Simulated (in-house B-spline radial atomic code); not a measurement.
Ionisation energies along the 24-electron series, configuration [Ar] 3d6, as differences of self-consistent energies. NIST's values go from ground level to ground level; the uncertainty of those that are theory runs from under 0.1 % in few-electron ions to several per cent in heavy many-electron ones. Computed with a radial B-spline atomic code at the basis-set limit: non-relativistic Hartree-Fock, average of the configuration, point nuclei.

This level leaves out relativity, spin-orbit splitting included, which matters for heavy ions.

| ion | configuration after | ionisation energy (eV) | IE/(q+1)² (eV) | -ε less Coulomb ΔSCF (eV) | tabulated value (eV) | tabulated kind | computed minus tabulated (eV) |
| --- | --- | --- | --- | --- | --- | --- | --- |
| Dy42+ | [Ar] 3d5 | 3345.6 | 1.8094 | 2.9076 | 3331 | tabulated theory | 15 |
| Ho43+ | [Ar] 3d5 | ? | ? | ? | ? | tabulated theory | ? |
| Er44+ | [Ar] 3d5 | 3639.3 | 1.7972 | 2.9114 | 3624 | tabulated theory | 15 |
| Tm45+ | [Ar] 3d5 | 3790.7 | 1.7915 | 2.9133 | 3775 | tabulated theory | 16 |
| Yb46+ | [Ar] 3d5 | 3945.2 | 1.786 | 2.915 | 3929 | tabulated theory | 16 |
| Lu47+ | [Ar] 3d5 | 4102.7 | 1.7807 | 2.9168 | 4086 | tabulated theory | 17 |
| Hf48+ | [Ar] 3d5 | 4263.2 | 1.7756 | 2.9184 | 4246 | tabulated theory | 17 |
| Ta49+ | [Ar] 3d5 | ? | ? | ? | ? | tabulated theory | ? |
| W50+ | [Ar] 3d5 | 4593.3 | 1.766 | 2.9216 | 4578 | semi-empirical | 15 |
| Re51+ | [Ar] 3d5 | 4762.9 | 1.7614 | 2.9232 | 4745 | tabulated theory | 18 |
| Os52+ | [Ar] 3d5 | ? | ? | ? | ? | tabulated theory | ? |
| Ir53+ | [Ar] 3d5 | 5111.1 | 1.7528 | 2.9261 | 5092 | tabulated theory | 19 |
| Pt54+ | [Ar] 3d5 | 5289.8 | 1.7487 | 2.9275 | 5270 | tabulated theory | 20 |
| Au55+ | [Ar] 3d5 | 5471.5 | 1.7447 | 2.9289 | 5452 | tabulated theory | 19 |
| Hg56+ | [Ar] 3d5 | 5656.2 | 1.7409 | 2.9302 | 5636 | tabulated theory | 20 |
| Tl57+ | [Ar] 3d5 | 5844.0 | 1.7372 | 2.9315 | 5824 | tabulated theory | 20 |
| Pb58+ | [Ar] 3d5 | 6034.7 | 1.7336 | 2.9328 | 6015 | tabulated theory | 20 |
| Bi59+ | [Ar] 3d5 | 6228.5 | 1.7302 | 2.934 | 6208 | tabulated theory | 21 |
| Po60+ | [Ar] 3d5 | 6425.4 | 1.7268 | 2.9352 | 6405 | tabulated theory | 20 |
| At61+ | [Ar] 3d5 | 6625.2 | 1.7235 | 2.9364 | 6604 | tabulated theory | 21 |

**Question.** Fill in the row of Ho43+.

**Answer.** ionisation energy (eV): 3490.9; IE/(q+1)² (eV): 1.8032; -ε less Coulomb ΔSCF (eV): 2.9095; tabulated value (eV): 3476; computed minus tabulated (eV): 15.

**Question.** Fill in the row of Ta49+.

**Answer.** ionisation energy (eV): 4426.7; IE/(q+1)² (eV): 1.7707; -ε less Coulomb ΔSCF (eV): 2.9201; tabulated value (eV): 4410; computed minus tabulated (eV): 17.

**Question.** Fill in the row of Os52+.

**Answer.** ionisation energy (eV): 4935.5; IE/(q+1)² (eV): 1.757; -ε less Coulomb ΔSCF (eV): 2.9247; tabulated value (eV): 4917; computed minus tabulated (eV): 18.

Cost: 40 timed runs behind this took 0.03 to 0.17 s of wall time each (median 0.05 s), on one thread (processor not recorded).
